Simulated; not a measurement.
CH3AlCl2⁺, that is AlCl2Me with one electron fewer. Total charge 1; doublet. Geometry PBE0-D4/def2-SVP, that of the neutral singlet; atoms count from 1.

```xyz
7

Al    0.584   -0.750    0.089
Cl    2.581   -0.526    0.696
Cl   -0.060   -2.717   -0.263
C    -0.595    0.766   -0.112
H    -1.037    1.026    0.865
H    -1.422    0.548   -0.804
H    -0.050    1.653   -0.471
```

(1) Estimate the Mulliken populations from the PBE0/def2-TZVP orbitals of the program.

(2) Where does the spin sit?

(3) And the Mayer bond orders between heavy atoms (over 0.3)?

Answers

(1) 
```json
{"atom": "Al1", "charge (e)": "0.65", "spin (α − β)": "0.05"}
{"atom": "Cl2", "charge (e)": "0.04", "spin (α − β)": "0.26"}
{"atom": "Cl3", "charge (e)": "0.04", "spin (α − β)": "0.26"}
{"atom": "C4", "charge (e)": "-0.43", "spin (α − β)": "0.42"}
{"atom": "H5", "charge (e)": "0.23", "spin (α − β)": "0.01"}
{"atom": "H6", "charge (e)": "0.24", "spin (α − β)": "0.00"}
{"atom": "H7", "charge (e)": "0.24", "spin (α − β)": "0.00"}
```
Mulliken values depend strongly on the basis.

(2) Summed by element: Al 0.05, Cl 0.52, C 0.42, H 0.02, of 1 unpaired in all. Largest on single atoms: C4 0.42, Cl3 0.26, Cl2 0.26.

(3) Al1–Cl2 1.28 (2.10 Å); Al1–Cl3 1.28 (2.10 Å); Al1–C4 0.80 (1.93 Å).
